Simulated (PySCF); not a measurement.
C₅H₇FN (doublet state).
Structure used (GFN2-xTB), in Å, numbered top down from 1:
```xyz
14
C5H7FN angstrom
C      1.9048    0.1337    0.4935
C      1.0393    0.6109   -0.5950
C     -0.4465    0.5865   -0.2037
F     -1.1787    1.1902   -1.2032
C     -0.9437   -0.8523   -0.0173
C     -2.2355   -0.8924    0.6205
N     -3.2537   -0.9099    1.1382
H      2.7487   -0.4940    0.2923
H      1.7622    0.5011    1.4914
H      1.1847    0.0196   -1.5020
H      1.2695    1.6577   -0.8499
H     -0.6187    1.1790    0.7043
H     -0.2189   -1.3894    0.6019
H     -1.0141   -1.3412   -0.9931
```

The hyperfine couplings belong to this conformer and change with its torsions.

Identity: `[CH2]C[C@@H](F)CC#N` [radical].

Computed with UKS B3LYP, pcH-1 on C F H N, non-relativistic, mean-field spin-orbit, GIAO in PySCF. Geometry: GFN2-xTB, one conformer, isolated molecule. The geometry wasn't refined by DFT: couplings that depend on bond lengths, twists or pyramidal angles can differ widely from those at the functional's own minimum. No stability test was run, so a lower SCF solution isn't excluded.

Principal values of hyperfine tensors in MHz (contact and dipolar terms together), for some of the nuclei:

```tsv
atom	isotope	A1	A2	A3
H11	1H	146.37	149.49	161.10
C1	13C	7.94	8.64	250.54
H9	1H	-100.08	-61.48	-21.73
C3	13C	41.00	41.68	50.98
C2	13C	-36.40	-33.98	-31.42
H10	1H	9.37	10.41	23.64
F4	19F	-10.57	-8.78	8.07
H12	1H	-5.83	-5.20	3.53
```

Task: Give the isotropic coupling of each nucleus in MHz and in mT (g = 2.0027), and the anisotropic part.

Result: a_iso is a third of the trace, T = A − a_iso, and a(mT) = a(MHz)/(g × 13.996).

```
atom  a_iso (MHz)  a_iso (mT)      T1      T2      T3
 H11       152.32       5.434   -5.95   -2.83    8.78
  C1        89.04       3.177  -81.10  -80.40  161.50
  H9       -61.10      -2.180  -38.98   -0.38   39.37
  C3        44.55       1.590   -3.55   -2.87    6.42
  C2       -33.94      -1.211   -2.47   -0.04    2.51
 H10        14.47       0.516   -5.10   -4.06    9.17
  F4        -3.76      -0.134   -6.81   -5.02   11.83
 H12        -2.50      -0.089   -3.33   -2.70    6.03
```

Task: What spin density at the nucleus of H9 lies behind its contact coupling (g_N = 5.58569)?

Result: a_FC = (2μ0/3) gₑ μB g_N μN ρ(0)/(2S·h) = 800.24 MHz × g_N × ρ(0)/(2S), with ρ in bohr⁻³. With a_FC = -61.10 MHz and 2S = 1, ρ(0) = -0.01367 bohr⁻³. In magnitude that is 4.3 % of the 1/π = 0.318 of a free hydrogen atom.

Task: H8 (1H, g_N = 5.58569) isn't in the table. Its spin density at the nucleus is -0.01442 bohr⁻³. What is its contact coupling?

Result: By the same relation, a_FC = -64.4 MHz. Its full tensor has the principal values -103.79, -64.53, -25.02 MHz.

Task: Which nucleus of the table has the largest anisotropic coupling, and what is its form?

Result: C1: -81.1, -80.4, 161.5 MHz, axial, in the ratio −1:−1:+2, the form that spin in one p orbital centred on that nucleus gives.

Task: In a single crystal, with the field along each principal axis of the tensor of H11 in turn, what first-order splitting does this nucleus give (isotropic g, quadrupole terms neglected)?

Result: 2 lines (I = 1/2), spaced by |A_i|/(g × 13.996): 5.22, 5.33, 5.75 mT along the axes of A1, A2 and A3.

The PySCF run behind this (14 atoms in its input) needed 40 s of wall time on one thread of Arm Neoverse V2, with a peak memory of 0.9 GiB. The host was shared with other jobs.
